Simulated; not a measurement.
Effect of the nuclear size on the thorium ion Th3+, [Rn] 5f1. All-electron calculation, Dirac Kohn-Sham, PBE, spin-unpolarised, spherical densities, finite nucleus; open shells are shared between the two j in proportion to 2j + 1; Fermi nuclear charge, rms radius 5.7848 fm. Program: a radial shooting solver on a logarithmic mesh with Libxc functionals. The rms radius is varied about that value; shifts are against it.

rms radius (fm),total energy shift (eV),density at nucleus (e/bohr^3),1s1/2 shift (meV),2s1/2 shift (meV),5p1/2 shift (meV),6s1/2 shift (meV),6p1/2 shift (meV),5f7/2 shift (meV),7s1/2 (empty) shift (meV)
4.6336,-110,5.877e+06,-43000,-7100,-2.57,-20.7,0.061,2.27,-4.31
5.2931,-48.6,5.472e+06,-18900,-3120,-1.14,-9.09,0.026,0.997,-1.90
5.7848,0,5.216e+06,0.000,0.000,0.000,0.000,0.000,0.000,0.000
6.2649,49.4,4.997e+06,19200,3170,1.17,9.23,-0.024,-1.01,1.92
6.8318,110,4.769e+06,42800,7060,2.61,20.5,-0.051,-2.25,4.28

Slopes of the eigenvalues against <r^2> in GHz/fm^2, as finite differences over the two radii next to the reference (eigenvalue slopes, not the field-shift constants of lines): 1s1/2 821000, 2s1/2 135000, 5p1/2 49.6, 6s1/2 394, 6p1/2 -1.06, 5f7/2 -43.2, 7s1/2 (empty) 82.2.

Run times: 5 timed runs behind this took 0.27 s of wall time each, on one thread (processor not recorded).
